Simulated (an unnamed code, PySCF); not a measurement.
System: 2,2-difluorooxete, C$_{3}$H$_{2}$F$_{2}$O, charge 0, multiplicity 1. 
Geometry from a B3LYP-D3(BJ)/def2-TZVP (unnamed code) optimisation:
```
C
F 1 1.3374
F 1 1.3374 2 107.34
O 1 1.4528 2 110.94 3 121.36
C 4 1.4008 1 85.56 2 120.39
C 5 1.3278 4 99.42 1 0.00
H 6 1.0732 5 138.77 4 -180.00
H 5 1.0782 6 140.17 7 0.00
```

Total electronic energies in hartree. Cores are frozen in the correlated levels unless marked. Spin-orbit coupling is left out. No relativistic terms. Basis-set limits of correlation are two-point, X^-3; Hartree-Fock from the larger set. [CCSD(T)-MP2]/basis is that difference in the basis named.

```json
[
 {"level": "HF/cc-pVDZ", "program": "unnamed code", "energy (Eh)": "-388.45592"},
 {"level": "RI-HF/aug-cc-pVTZ", "program": "unnamed code", "energy (Eh)": "-388.58595"},
 {"level": "r2SCAN/def2-TZVPD", "program": "PySCF", "energy (Eh)": "-390.34650"},
 {"level": "B3LYP/def2-TZVPD", "program": "unnamed code", "energy (Eh)": "-390.52633"},
 {"level": "PBE0-D3(BJ)/def2-TZVP", "program": "unnamed code + dftd3", "energy (Eh)": "-390.12775"},
 {"level": "RI-MP2/CBS(aug-cc-pVTZ,aug-cc-pVQZ)", "program": "unnamed code", "energy (Eh)": "-389.9752"},
 {"level": "CCSD(T)/6-31G*", "program": "unnamed code", "energy (Eh)": "-389.37503"},
 {"level": "RI-MP2/CBS(cc-pVTZ,cc-pVQZ)+[CCSD(T)-MP2]/cc-pVDZ", "program": "unnamed code", "energy (Eh)": "-390.0240"},
 {"level": "RI-MP2/CBS(aug-cc-pVTZ,aug-cc-pVQZ)+[CCSD(T)-MP2]/aug-cc-pVTZ", "program": "unnamed code", "energy (Eh)": "-390.0357"}
]
```

Totals of different functionals don't rank their quality; only differences between species are comparable.
